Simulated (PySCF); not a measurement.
## Finite-field polarisability of Pb⁻ (lead, charge -1)

[Xe] 4f14 5d10 6s2 6p3, high-spin 4S determinant. All numbers are calculated (PySCF 2.14, a scalar-relativistic core potential, in aug-cc-pVTZ-PP with one added diffuse shell each of d, f type with ECP60MDF (6s5p5d3f, 67 functions)). Frozen: 5s2 5p6 5d10. Energy changes in a uniform field (μhartree):

| axis | F (au) | HF | MP2 | CCSD | CCSD(T) |
| --- | --- | --- | --- | --- | --- |
| x | 0.00098 | -100.575 | -101.579 | -103.630 | -104.862 |
| x | 0.00196 | -403.398 | -407.283 | -415.594 | -420.547 |

Task: Derive α along x at CCSD(T) from the two fields.

Result: With ΔE = −αF²/2 − γF⁴/24, α = −(16 ΔE(F) − ΔE(2F))/(6F²) = 218.2 bohr³.

Task: And the mean polarisability at each level?

Result: HF 209.3, MP2 211.4, CCSD 215.6, CCSD(T) 218.2 bohr³.

The polarisability of an anion needs two sets of diffuse s and p functions; this basis lacks them, so these values show the method and not the converged property.

Spin-orbit coupling is strong in this species (close to jj coupling), so the high-spin LS determinant is a model state, not a physical level.
